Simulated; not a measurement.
Calculated with an electronic-structure code (gas phase, PBE0-D4/def2-TZVP geometries, no zero-point term in ΔE). CCSD(T)/CBS adds triple-zeta CCSD(T) − MP2 to the extrapolated MP2 energy (def2 sets, frozen cores). For Se outer-core shells are correlated without core-valence functions, which leaves a few kJ/mol of doubt a bond. Scalar relativity is left out up to krypton. Each species was taken in one conformer, which may not be the lowest.

`CO[SiH](C)[SeH]` + `BCS` → `C[SiH](S)[SeH]` + `BCOC`  (redistribution)

```tsv
species	CCSD(T)/CBS(def2) energy (Eh)
`CO[SiH](C)[SeH]`	-2845.95473
`BCS`	-463.59975
`C[SiH](S)[SeH]`	-3129.29403
`BCOC`	-180.23463
```

(1) Work out ΔE.

Largest T1 diagnostic among the species: 0.010.

## Answers

(1) ΔE = (-3129.29403) + (-180.23463) − (-2845.95473) − (-463.59975) = 0.02582 Eh = +67.8 kJ/mol.

From PBE to PBE0 (25 % exact exchange), in def2-TZVPP and without D4, ΔE moves by +3.6 kJ/mol.

Wall-clock times of runs on species here: PBE0-D4/def2-TZVP vibrational analysis (2 runs), 62 s to 2.5 min each. They ran on 2 threads of Arm Neoverse V1. Shared hosts; development build.
